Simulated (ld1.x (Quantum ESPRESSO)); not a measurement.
mendelevium TM semilocal: all-electron and pseudo phase curves

```json
{
 "Element": "Md",
 "Generator": "ld1.x (Quantum ESPRESSO) 7.5",
 "Type": "norm-conserving Troullier–Martins (semilocal form)",
 "Functional": "LDA (PZ)",
 "Relativity": "scalar-relativistic",
 "Frozen core": "[Xe] 4f14 5d10 5f12",
 "Valence charge": "11",
 "Reference configuration": "6s2 6p6 6d1 7s2 7p0",
 "Partial waves": "6p (bound): rc 1.90 bohr; 6d (bound): rc 3.65 bohr; 6s (bound): rc 1.75 bohr",
 "Local potential": "the s channel",
 "Core correction": "none"
}
```

Occupied shells without a wave of their own: 7s. They enter only through the test configuration that unscreens the potential.

The phase is arctan(r·u′/u) with u = r·R(r), unwrapped; energies in Ry, scanned from -7 to 5 Ry. A pole is an energy at which the radial function vanishes at the test radius. The pseudo phase is shifted by a multiple of π to meet the all-electron one at the reference energy, and phase errors are pseudo minus all-electron; the curves can meet again beyond the range given. Levels narrower than the energy grid can be missing from the lists of poles.

Q: For each channel, where are the poles, and over which energies does the pseudopotential scatter like the atom?

A:

| channel | radius (bohr) | reference energy (Ry) | poles, all-electron | poles, pseudo | unbroken range about the reference energy with phases within 0.05 rad | phase error 1 Ry above the reference energy (rad) |
| --- | --- | --- | --- | --- | --- | --- |
| s | 3.97 | -4.90 | 0.18, 3.90 | -0.01, 3.03 | below -0.8 | -0.000 |
| p | 3.97 | -2.12 | -2.11, 1.22 | -2.11, 1.16, 4.99 | below 0.0 | -0.000 |
| d | 3.97 | -0.12 | 0.14, 2.88 | 0.14, 2.92 | below 1.0 | +0.027 |

The potential misses its own reference levels by up to 0.8 eV.

Phases in the p channel:

| E (Ry) | all-electron | pseudo |
| --- | --- | --- |
| -7.00 | 1.473 | 1.473 |
| -6.74 | 1.471 | 1.471 |
| -6.48 | 1.469 | 1.469 |
| -6.22 | 1.467 | 1.467 |
| -5.96 | 1.464 | 1.464 |
| -5.70 | 1.462 | 1.462 |
| -5.44 | 1.459 | 1.459 |
| -5.18 | 1.456 | 1.456 |
| -4.92 | 1.453 | 1.453 |
| -4.66 | 1.449 | 1.449 |
| -4.40 | 1.445 | 1.445 |
| -4.14 | 1.441 | 1.441 |
| -3.88 | 1.436 | 1.436 |
| -3.62 | 1.431 | 1.431 |
| -3.36 | 1.425 | 1.425 |
| -3.10 | 1.417 | 1.417 |
| -2.84 | 1.409 | 1.409 |
| -2.58 | 1.397 | 1.397 |
| -2.32 | 1.377 | 1.377 |
| -2.06 | -1.715 | -1.715 |
| -1.80 | -1.766 | -1.766 |
| -1.54 | -1.790 | -1.790 |
| -1.28 | -1.818 | -1.818 |
| -1.02 | -1.857 | -1.858 |
| -0.76 | -1.917 | -1.918 |
| -0.50 | -2.025 | -2.028 |
| -0.24 | -2.275 | -2.286 |
| 0.02 | -3.073 | -3.126 |
| 0.28 | -4.115 | -4.149 |
| 0.54 | -4.463 | -4.479 |
| 0.80 | -4.601 | -4.613 |
| 1.06 | -4.678 | -4.689 |
| 1.32 | -4.733 | -4.744 |
| 1.58 | -4.778 | -4.792 |
| 1.84 | -4.824 | -4.843 |
| 2.10 | -4.878 | -4.909 |
| 2.36 | -4.955 | -5.017 |
| 2.62 | -5.098 | -5.263 |
| 2.88 | -5.482 | -6.150 |
| 3.14 | -6.656 | -7.246 |
| 3.40 | -7.373 | -7.553 |
| 3.66 | -7.587 | -7.672 |
| 3.92 | -7.683 | -7.735 |
| 4.18 | -7.738 | -7.777 |
| 4.44 | -7.775 | -7.807 |
| 4.70 | -7.802 | -7.831 |
| 4.96 | -7.824 | -7.852 |

Cost: the run behind this needed 3.6 s of wall time on one thread (processor not recorded).
